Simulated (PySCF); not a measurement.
# Tl(CCH)3 relaxed at several levels

Computed with PySCF 2.14.0, def2-SVP on the ligands, density fitting, scalar-relativistic core potentials, no spin-orbit coupling, vacuum. Each row is relaxed at its own level from the same template. Distances are means of the shortest metal–ligand contacts, charges and spins Mulliken's; removal energies are rigid, with the ligand's formal charge and no counterpoise, so too large; for an anion taken off a cation in vacuum most of it is the attraction of opposite charges, and multiply charged cations can part far more cheaply with an electron moved from ligand to metal.

```
 level   basis on the metal  point group  M–CCH (Å)  charge on M (e)  dipole (D)  HOMO–LUMO gap (eV)  removal of one CCH (eV)  strongest infrared band, degenerate modes summed (cm⁻¹)  unstable modes (below −25 cm⁻¹)
r2SCAN  def2-SVP with ECP60          D3h      2.124             0.42        0.02                4.42                     9.60                                                        –                        not given
```

Question: What does the calculation give for PBE, def2-SVP with ECP60?

Answer: point group: C2v, nearly D3h, M–CCH (Å): 2.132, charge on M (e): 0.29, dipole (D): 0.01, HOMO–LUMO gap (eV): 3.94, removal of one CCH (eV): 9.52, strongest infrared band, degenerate modes summed (cm⁻¹): 247, unstable modes (below −25 cm⁻¹): 0.
```xyz
10

Tl    0.7337    0.0000    0.0000
C    -0.3226    0.0000    1.8513
C    -0.9192    0.0000    2.9265
H    -1.4406    0.0000    3.8759
C    -0.3226    0.0000   -1.8513
C    -0.9192    0.0000   -2.9265
H    -1.4406    0.0000   -3.8759
C     2.8660    0.0000    0.0000
C     4.0957    0.0000    0.0000
H     5.1788    0.0000    0.0000
```

One start shape was tried for each, so a minimum needn't be the lowest isomer.

Timing: 7 timed runs behind this (inputs of 10 atoms) needed 1.9 s to 2.4 min of wall time each (median 47 s), on 2 threads of Arm Neoverse V1 or Arm Neoverse V2. The hosts were shared, so the times are rough.
